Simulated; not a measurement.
Compare A (`BC(C)C=N`) with its isomer B (`CN1CBC1`).

Calculated with an electronic-structure code (gas phase, PBE0-D4/def2-TZVP geometries, no zero-point term in ΔE). CCSD(T)/CBS adds triple-zeta CCSD(T) − MP2 to the extrapolated MP2 energy (def2 sets, frozen cores). DFT in def2-TZVPP. Each species was taken in one conformer, which may not be the lowest.

Problem. Which is lower in electronic energy at CCSD(T)/CBS, and by how much? (An estimate is asked.)

Solution. The calculation gave: A, by 13.2 kcal/mol.

Problem. Give E(B) − E(A) in kcal/mol with ωB97M-V, CCSD(T)/def2-TZVPP, r2SCAN-D4, PBE-D4, B2PLYP, PBE0-D4, HF/def2-TZVPP. (Estimate.)

Solution. The calculation gave: ωB97M-V 11.4, CCSD(T)/def2-TZVPP 13.9, r2SCAN-D4 11.4, PBE-D4 9.7, B2PLYP 14.0, PBE0-D4 8.8, HF/def2-TZVPP 17.1. None reverses the order clearly.

Largest T1 diagnostic: 0.011.

In def2-TZVPP, CCSD(T) changes the Hartree–Fock value by −3.2 kcal/mol (the triples alone add +0.2 kcal/mol) and MP2 changes it by −4.6 kcal/mol. From PBE to PBE0 (25 % exact exchange), in def2-TZVPP and without D4, E(B) − E(A) moves by −1.0 kcal/mol.

Wall times of runs on species here (13 atoms): PBE0-D4/def2-TZVPP single point (2 runs), 2.7 to 2.8 s each; CCSD(T)/def2-TZVPP single point (2 runs), 2.7 to 2.8 min each. They ran on 4 threads of Arm Neoverse V1 (where recorded). Some hosts were shared, and the program was a development build.
